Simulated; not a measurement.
The numbers below are computed, except where a source is named.
Coulomb parameter of the 5f shell of the mendelevium ion Md2+ in the model configuration [Rn] 5f12 7p1, as a second difference U = [E(n + 1) + E(n - 1) - 2 E(n)] / (1)^2 with all orbitals relaxed. "Bare": the charge of the atom changes with n. "Screened": the 7p shell takes up the change at fixed total charge, which measures U(5f,5f) + U(7p,7p) - 2 U(5f,7p). Level of theory: Dirac Kohn-Sham, LDA (Slater exchange, Perdew-Wang correlation), spin-unpolarised, spherical densities, point nucleus; open shells are shared between the two j in proportion to 2j + 1 (a radial shooting solver on a logarithmic mesh with Libxc functionals). Estimate both.

Answer. U(bare) = 15.082 eV, U(screened by 7p) = 6.112 eV.

Timing: 5 timed runs behind this took 0.17 to 0.19 s of wall time each (median 0.19 s), on one thread (processor not recorded).
